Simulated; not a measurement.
The numbers below are computed, except where a source is named.
Am LXVI, configuration [Ar] 3d10 4s2.

Level of theory: scalar-relativistic Kohn-Sham, PBE, spin-polarised, spherical densities, finite nucleus; Fermi nuclear charge, rms radius 5.9048 fm (a radial shooting solver on a logarithmic mesh with Libxc functionals).

Energy parts (eV):
total: -724196.01
kinetic: 879787.32
electron-nucleus: -1704295.24
Hartree: 109478.78
exchange-correlation: -9166.87

Orbitals (lengths in bohr, moments of r in powers of bohr):
orbital  occ.  eigenvalue (eV)       <r^4>
1s          2        -129589.6   1.648e-07
2s          2        -27851.82  0.00002199
2p          6        -23627.12  0.00002057
3s          2        -9951.491   0.0007168
3p          6        -8770.836   0.0008459
3d         10        -7841.794   0.0006267
4s          2        -4947.120    0.009596

The highest occupied level is 4s at -4947.1 eV. For comparison, the ionisation energy in NIST's Atomic Spectra Database is 4960 eV (theoretical). In exact Kohn-Sham theory the highest level is minus the ionisation energy; the functional's error, spin-orbit coupling or QED terms that a run lacks, the filling of open shells and the uncertainty of a tabulated value can all part the two. The electron density at the nucleus is 8.77e+06 e/bohr^3 (large components only). The density falls to 0.001 e/bohr^3 at r = 0.67 bohr.

Beside tabulated values, note that scalar-relativistic runs lack spin-orbit coupling.

Timing: the run behind this took 0.16 s of wall time on one thread (processor not recorded).
